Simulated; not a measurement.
Reactions of H₆OSi₂Te, SMILES `O[SiH]([SiH3])[TeH]`.

Calculated with an electronic-structure code (gas phase, PBE0-D4/def2-TZVP geometries, no zero-point term in ΔE). CBS: MP2 limit from def2 TZ/QZ plus the TZ coupled-cluster correction, frozen cores. This one scheme is used for every species. DFT in def2-TZVPP. Elements past krypton have def2 core potentials. For As, Br, Se, Te outer-core shells are correlated without core-valence functions, which leaves a few kJ/mol of doubt a bond. Scalar relativity is left out up to krypton. One conformer a species, not always the lowest.

```tsv
reaction	B2PLYP (eV)
`O[SiH]([SiH3])[TeH]` + H₂ → `O[SiH2][SiH3]` + H₂Te	0.48
`O[SiH]([SiH3])[TeH]` + `N[AsH2]` → `N[AsH][TeH]` + `O[SiH2][SiH3]`	0.03
`O[SiH]([SiH3])[TeH]` + `[CH3][AlH][Br]` → `[CH3][Al]([SiH3])[Br]` + `O[SiH2][TeH]`	-0.08
`O[SiH]([SiH3])[TeH]` + H₂Se → `O[SiH]([SiH3])[SeH]` + H₂Te	-0.03
`O[SiH]([SiH3])[TeH]` + HBr → `[SiH3]Br` + `O[SiH2][TeH]`	-0.96
`O[SiH]([SiH3])[TeH]` + `C1[O][AlH][SiH2]1` → `[TeH]C1[O][AlH][SiH2]1` + `O[SiH2][SiH3]`	1.01
`O[SiH]([SiH3])[TeH]` + `C[SiH]1[O][AlH]1` → `C[SiH]1[O][Al]1[TeH]` + `O[SiH2][SiH3]`	-0.54
`O[SiH]([SiH3])[TeH]` + `C1[SiH2]S1` → `[SiH3][SiH2][TeH]` + `OC1[SiH2]S1`	1.82
`O[SiH]([SiH3])[TeH]` + `[OH][Al]([Cl])[Cl]` → `[SiH3][O][Al]([Cl])[Cl]` + `O[SiH2][TeH]`	-1.15
`O[SiH]([SiH3])[TeH]` + `NC(O)(F)F` → `NC(F)(F)O[SiH3]` + `O[SiH2][TeH]`	-0.91
```

Q: Give the CCSD(T)/CBS values in the same order. (Best estimate.)

A: The calculation gave: 0.61, 0.10, -0.06, 0.00, -0.91, 0.99, -0.50, 1.85, -1.07, -0.83 eV.

Largest T1 diagnostic: 0.016, for `C1[O][AlH][SiH2]1`.

Wall-clock times of runs on species here (2 to 11 atoms): PBE0-D4/def2-TZVPP single point (24 runs), 0.05 to 5 s each on 2 to 4 threads; PBE0-D4/def2-TZVP vibrational analysis (19 runs), 0.15 s to 3.1 min each on 2 to 4 threads, plus one NVIDIA H100 GPU for one of the runs. They ran on various AMD EPYC, Arm Neoverse and Intel Xeon processors (where recorded). Some hosts and some GPUs were shared with other jobs. The program was a development build.
